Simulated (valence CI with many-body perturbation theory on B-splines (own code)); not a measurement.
## Hyperfine factors and g values of Ts¹⁴⁺

Calculated by configuration interaction combined with many-body perturbation theory (CI+MBPT): three valence electrons over a frozen Dirac-Fock core [Rn] 5f14, radial functions for each j: 9 s, 9 p, 10 d, 8 f, 5 g, 3 h, 1 i, with the one-electron correlation potential Σ1, the two-electron term Σ2, the three-electron term Σ3, Breit, model QED; selected CI, second order for the rest (own B-spline code, finite nucleus).

No measured spectrum was set against this ion. As an estimate, terms of the open shell hold to 2 to 4 % of their energy, and close levels can change places. Core correlation moves these levels by up to 12000 cm⁻¹, and in measured spectra 5 to 20 % of such shifts remained as error; rates that hang on mixing are uncertain with them. The list stops below the first excitations out of the core. The start configuration was taken from a lighter ion of the sequence.

A/g_I is the dipole constant over the nuclear g factor μ/I (μ in nuclear magnetons, uniformly magnetised nucleus), B/Q the quadrupole constant per barn. Both hold the static response of the core; the bare values leave it out. Large factors of s and p1/2 electrons are usually good to 5 to 10 %; those of open d and f shells near neutrality can be off by tens of per cent, and small factors of p3/2, d and f electrons come from cancelling terms and can be off by a factor of two or in sign, in half-filled shells by more. B is blank for J = 1/2, where it vanishes, and for nearly pure S terms. Energies count from the lowest level.

Levels are named by their leading jj configuration (3d3/2^4 stands for four electrons in 3d with j = 3/2), which in mixed levels can hold well under half, so a name can repeat and another be missing. Letters in brackets count levels of one name in rising energy.

| Level | E (cm⁻¹) | g | A/g_I (MHz) | A/g_I bare | B/Q (MHz/b) | B/Q bare |
| --- | --- | --- | --- | --- | --- | --- |
| (6d3/2^3) J=3/2 | 0 | 0.715 | 7680 | 8440 | -7200 | -6560 |
| (6d3/2^2 6d5/2) J=5/2 [a] | 59249 | 1.059 | 2120 | 4670 | -4020 | -3910 |
| (6d3/2^2 6d5/2) J=3/2 | 65687 | 1.189 | -821 | 3400 | -734 | -641 |
| (6d3/2^2 6d5/2) J=7/2 | 71335 | 1.051 | 1940 | 5050 | 2490 | 1550 |
| (6d3/2^2 6d5/2) J=1/2 | 71562 | 1.814 | -9740 | -4110 |  |  |
| (6d3/2^2 6d5/2) J=9/2 | 72103 | 1.045 | 1980 | 5370 | 6920 | 5050 |
| (6d3/2^2 6d5/2) J=5/2 [b] | 97663 | 1.265 | -1830 | 2880 | 11400 | 9270 |
| (6d3/2 6d5/2^2) J=7/2 [a] | 129370 | 1.120 | 1150 | 3550 | -1440 | -1360 |
| (6d3/2 6d5/2^2) J=9/2 | 135030 | 1.141 | 546 | 3840 | 1610 | 749 |
| (6d3/2 6d5/2^2) J=3/2 [a] | 139580 | 1.132 | -98.9 | 3990 | -6690 | -5700 |
| (6d3/2 6d5/2^2) J=1/2 | 141630 | 1.521 | -3640 | -1260 |  |  |
| (6d3/2 6d5/2^2) J=5/2 [a] | 144880 | 1.285 | -1160 | 947 | 8190 | 7130 |
| (6d3/2 6d5/2^2) J=11/2 | 146320 | 1.090 | 1430 | 4440 | 14400 | 12400 |
| (6d3/2 6d5/2^2) J=5/2 [b] | 154060 | 1.102 | 1940 | 5670 | -2650 | -2330 |
| (6d3/2 6d5/2^2) J=7/2 [b] | 155340 | 1.095 | 1090 | 4490 | 3200 | 3010 |
| (6d3/2 6d5/2^2) J=3/2 [b] | 176860 | 0.910 | 3900 | 7480 | 9010 | 7830 |
| (6d5/2^3) J=9/2 | 204680 | 1.165 | 612 | 3150 | 906 | 921 |
| (6d5/2^3) J=3/2 | 218600 | 1.117 | 798 | 2810 | 629 | 809 |
| (6d5/2^3) J=5/2 | 231320 | 1.172 | 567 | 3290 | 731 | 844 |
| (6d3/2^2 7s) J=3/2 | 270170 | 0.497 | -133000 | -121000 | 54.8 | 114 |
| (6d3/2^2 7s) J=5/2 | 277430 | 1.041 | 138000 | 131000 | 72.3 | 55.3 |
| (6d3/2^2 7s) J=1/2 | 299560 | 2.220 | 674000 | 629000 |  |  |
| (6d3/2 6d5/2 7s) J=7/2 [a] | 337650 | 1.221 | 92700 | 88600 | 2570 | 1600 |
| (6d3/2 6d5/2 7s) J=5/2 [a] | 342620 | 1.111 | -22800 | -18300 | 687 | -150 |
| (6d3/2 6d5/2 7s) J=3/2 [a] | 349500 | 1.570 | 113000 | 107000 | 5540 | 4410 |
| (6d3/2 6d5/2 7s) J=5/2 [b] | 353970 | 1.186 | 71900 | 69200 | -2480 | -2410 |
| (6d3/2 6d5/2 7s) J=9/2 | 354610 | 1.195 | 79800 | 77100 | 14900 | 12400 |
| (6d3/2 6d5/2 7s) J=3/2 [b] | 361710 | 1.084 | -20900 | -17200 | -5100 | -4690 |
| (6d3/2 6d5/2 7s) J=7/2 [b] | 362030 | 0.956 | -67500 | -59300 | 14400 | 12600 |
| (6d3/2 6d5/2 7s) J=1/2 | 367040 | 1.182 | -208000 | -193000 |  |  |

Cost: the run behind this took 3.4 min of wall time on one thread of Arm Neoverse N1. The host was shared with other jobs, which can slow a run.
